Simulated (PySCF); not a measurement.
Ionisation energy along the 9-electron series

Calculated with PySCF 2.14 and a two-component X2C-1e Hamiltonian (Gaussian nucleus, no Breit or QED terms), each ion in its own even-tempered basis scaled to its charge; GMP2 freezes nothing and drops the highest virtual spinors. Values in eV. NIST values: (m) measured, (s) semi-empirical, (t) theoretical.

```
  ion  configuration  GHF (spin-free)  GMP2 (spin-free)  GHF (screened spin-orbit)  GMP2 (screened spin-orbit)             NIST
Np⁸⁴⁺   [He] 2s2 2p5          27413.4           27415.3                    26331.9                     26333.7  26300 ± 200 (t)
Pu⁸⁵⁺   [He] 2s2 2p5          28088.1           28090.0                    26954.6                     26956.4  26920 ± 220 (t)
Am⁸⁶⁺   [He] 2s2 2p5          28772.5           28774.4                    27585.1                     27586.9  27550 ± 240 (t)
```

Between Z = 93 and Z = 95 the GMP2 (screened spin-orbit) value grows as Z to the power 2.18.
